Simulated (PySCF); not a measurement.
Geometries of 3 isomers of C2H7ClSi2, from PBE0-D3(BJ)/def2-SVP geometry optimisation, gas phase (PySCF). One conformer each, no zero-point energy, no frequencies.

Question: Which is lowest in electronic energy at this level?
A.
```xyz
12
angstrom
Si     1.077    1.173    0.536
C     -0.083    2.652    0.426
C     -1.423    2.599    0.428
Si    -2.534    1.078    0.539
Cl    -2.361    4.076    0.311
H      0.885    0.243   -0.618
H      0.870    0.408    1.803
H      2.475    1.696    0.509
H      0.381    3.645    0.351
H     -3.373    0.998   -0.691
H     -3.413    1.204    1.736
H     -1.681   -0.141    0.655
```
B.
```xyz
12
angstrom
Cl     3.076    0.425   -1.728
Si     1.609    0.343   -0.262
C      0.283    1.673   -0.484
Si    -0.957    0.269   -0.856
C      0.382   -1.062   -0.572
H      2.298    0.329    1.060
H      0.461    2.381   -1.307
H      0.072    2.252    0.430
H     -1.487    0.298   -2.252
H     -2.097    0.195    0.107
H      0.613   -1.694   -1.443
H      0.215   -1.717    0.297
```
C.
```xyz
12
angstrom
C      0.712    1.216   -0.312
C      1.240    0.834    0.857
Si     2.312   -0.683    1.067
Si     4.517   -0.038    1.531
Cl     5.641   -1.764    1.825
H      0.105    2.124   -0.404
H      0.858    0.637   -1.231
H      1.054    1.461    1.739
H      2.305   -1.493   -0.191
H      1.843   -1.533    2.206
H      4.608    0.793    2.769
H      5.122    0.729    0.402
```

Answer: B. That is `Cl[SiH]1C[SiH2]C1`, 30.0 kcal/mol below the next.

```csv
SMILES,atoms numbered as above,E (Eh),relative (kcal/mol),relative (kJ/mol),dipole (D)
Cl[SiH]1C[SiH2]C1,[Cl:1][SiH:2]1[CH2:3][SiH2:4][CH2:5]1,-1118.80323,0.0,0.0,1.54
C=C[SiH2][SiH2]Cl,[CH2:1]=[CH:2][SiH2:3][SiH2:4][Cl:5],-1118.75538,30.0,125.6,2.36
[SiH3]/C=C(\[SiH3])Cl,[SiH3:1]/[CH:2]=[C:3](\[SiH3:4])[Cl:5],-1118.69950,65.1,272.3,0.79
```

As drawn, the lowest has a four-membered ring, which the highest lacks; the highest has a C=C bond outside aromatic rings, which the lowest lacks.

Timing: 3 timed runs behind this (PBE0-D3(BJ)/def2-SVP geometry optimisation; inputs of 12 atoms) needed 26 to 95 s of wall time each, on one thread of Arm Neoverse V1 or Arm Neoverse V2. The hosts were shared with other jobs.
